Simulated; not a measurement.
Reactions of `[F][GeH]`.

Gas-phase electronic energies from the program, PBE0-D4/def2-TZVP geometries. CCSD(T)/CBS adds triple-zeta CCSD(T) − MP2 to the extrapolated MP2 energy (def2 sets, frozen cores). This one scheme is used for every species. For Ge, Mg, Ti outer-core shells are correlated without core-valence functions, which leaves a few kJ/mol of doubt a bond. Scalar relativity is left out up to krypton. One conformer a species, not always the lowest.

Q: Order these by ΔE at CCSD(T)/CBS, lowest first. (Best estimate.)
A. `[F][GeH]` + `C[SiH](C)O[SiH3]` → `[F][Ge][O][SiH3]` + `C[SiH2]C`
B. `[F][GeH]` + silanol → `[SiH3][O][GeH]` + H–F
C. `[F][GeH]` + H₂S → `[SH][GeH]` + H–F
D. `[F][GeH]` + `[OH][Ti]([F])([F])[SH]` → `[SH][GeH]` + `[OH][Ti]([F])([F])[F]`
E. `[F][GeH]` + `N[SiH2]OCO` → `[NH2][Ge][F]` + `OCO[SiH3]`
F. `[F][GeH]` + `N=CCO` → `[GeH2]` + `N=C(F)CO`
G. `[F][GeH]` + `C[S][Mg][O][SiH3]` → `C[S][GeH]` + `[F][Mg][O][SiH3]`

A: G (-0.90 eV), D (-0.81 eV), E (-0.32 eV), A (-0.23 eV), C (-0.12 eV), B (+0.07 eV), F (+1.58 eV).

Largest T1 diagnostic: 0.024, for `[OH][Ti]([F])([F])[SH]`.

Wall times of runs on species here: PBE0-D4/def2-TZVP vibrational analysis (17 runs), 1.2 s to 2.4 min each. They ran on 2 to 4 threads of various AMD EPYC and Arm Neoverse processors (where recorded), plus one NVIDIA H100 GPU for one of the runs. Some shared hosts and GPUs; development build.
